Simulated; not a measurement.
Reactions of CH₆BrNOSi, SMILES `OCN[SiH2]Br`.

Gas-phase electronic energies from the program, PBE0-D4/def2-TZVP geometries. CCSD(T)/CBS is the MP2 limit (def2-TZVPP, def2-QZVPP) plus CCSD(T) − MP2 in def2-TZVPP, frozen cores. This one scheme is used for every species, atoms too. Open shells (•) are unrestricted, without spin–orbit coupling. Spin–orbit coupling would lower the free atoms: a little for C, O, Si; clearly for Br. Bonds to Br are less sure, by a few kJ/mol each and by 10 to 20 or more in all where they break to atoms, as the def2 sets lack core-valence functions. Scalar relativity is left out up to krypton. One conformer a species, not always the lowest.

(1) Order these by ΔE at CCSD(T)/CBS, lowest first. (An estimate is asked.)
A. `OCN[SiH2]Br` + `BO[SiH2]C` → `C[SiH2]NCO` + `BO[SiH2]Br`
B. `OCN[SiH2]Br` + CH₄ → `C[SiH2]NCO` + HBr
C. `OCN[SiH2]Br` + NH₃ → `N[SiH2]NCO` + HBr
D. `OCN[SiH2]Br` + H–F → `OCN[SiH2]F` + HBr
E. `OCN[SiH2]Br` → Br• + C• + 6 H• + N• + O• + Si•
F. `OCN[SiH2]Br` + H₂S → `OCN[SiH2]S` + HBr
G. `OCN[SiH2]Br` → `NC[SiH](O)Br`
H. `OCN[SiH2]Br` + H₂O → `OCN[SiH2]O` + HBr

Largest T1 diagnostic: 0.012, for `BO[SiH2]C`.

Answers

(1) G (-100.0 kJ/mol), D (-50.8 kJ/mol), H (-2.7 kJ/mol), A (+8.0 kJ/mol), F (+32.6 kJ/mol), C (+42.6 kJ/mol), B (+108.0 kJ/mol), E (+3829.6 kJ/mol).

Wall-clock times of runs on species here (2 to 14 atoms): PBE0-D4/def2-TZVPP single point (15 runs), 0.15 to 7 s each on 2 to 4 threads; PBE0-D4/def2-TZVP relaxation (15 runs), 0.6 to 70 s each on 2 to 4 threads, plus one NVIDIA H100 GPU for 2 of the runs. They ran on various AMD EPYC, Arm Neoverse and Intel Xeon processors (where recorded). Some hosts and some GPUs were shared with other jobs. The program was a development build.
